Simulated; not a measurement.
Consider the ligand exchange at a Ge–C bond: `N#[C][GeH]([Cl])[Cl]` + H₂Se → `[Cl][GeH]([Cl])[SeH]` + `C#N`.

Computed with an electronic-structure code on PBE0-D4/def2-TZVP structures; ΔE is electronic, products minus reactants. CCSD(T)/CBS is the MP2 limit (def2-TZVPP, def2-QZVPP) plus CCSD(T) − MP2 in def2-TZVPP, frozen cores. This one scheme is used for every species. Functionals use def2-TZVPP. B3LYP here is the variant with VWN-RPA as its local correlation; programs differ in this. HSE06 is defined as in plane-wave codes. For Ge, Se outer-core shells are correlated without core-valence functions, which leaves a few kJ/mol of doubt a bond. Scalar relativity is left out up to krypton. Each species was taken in one conformer, which may not be the lowest.

```tsv
level	ΔE (kJ/mol)	difference from CCSD(T)/CBS
LDA (SPW92)	-56.3	-1.7
PBE-D4	-58.4	-3.8
PBE0-D4	-57.7	-3.1
r2SCAN0-D4	-56.7	-2.1
HSE06-D4	-58.0	-3.4
ωB97X-V	-50.5	4.1
B2PLYP	-51.2	3.4
PBE-QIDH	-53.3	1.3
B3LYP	-52.5	2.1
LC-ωPBE	-48.6	6.0
HF/def2-SVP	-43.4	11.2
CCSD/def2-SVP	-41.8	12.8
HF/def2-TZVPP	-46.7	7.9
MP2/def2-TZVPP	-50.6	4.0
MP2/def2-QZVPP	-55.4	-0.8
HF/CBS(def2)	-46.8	7.8
CCSD(T)/CBS	-54.6	0
```

Largest T1 diagnostic among the species: 0.014.

Leaving LDA and LC-ωPBE aside and taking each functional with its dispersion term where it has one, the values, not all of them listed here, spread over 9.4 kJ/mol, from PBE-D4 to B97M-V. The D4 term adds −4.2 kJ/mol with B3LYP and −2.1 kJ/mol with PBE0; it sums over pairs of atoms, weighted by their polarisabilities, and B3LYP, whose exchange is more repulsive, gets the larger term. At CCSD(T), def2-SVP lies +13.1 kJ/mol from the extrapolated value and def2-TZVPP +8.2 kJ/mol.

CCSD(T)/CBS has its own doubt, a few kJ/mol and more with outer-core shells, so smaller differences from it don't rank the levels.

Wall times of runs on species here (3 to 6 atoms): PBE-D4/def2-TZVPP single point (4 runs), 0.35 to 2.4 s each on 2 to 4 threads; r2SCAN0-D4/def2-TZVPP single point (4 runs), 0.55 to 7 s each on 2 to 4 threads; CCSD(T)/def2-QZVPP single point (2 runs), 3.6 to 7.5 s each on 2 threads; PBE0-D4/def2-TZVP vibrational analysis (4 runs), 3.6 s to 2.1 min each on 2 to 4 threads. They ran on AMD EPYC 7R13 or AMD EPYC 9R45 (where recorded). Some hosts were shared, so the times are rough. The program was a development build.
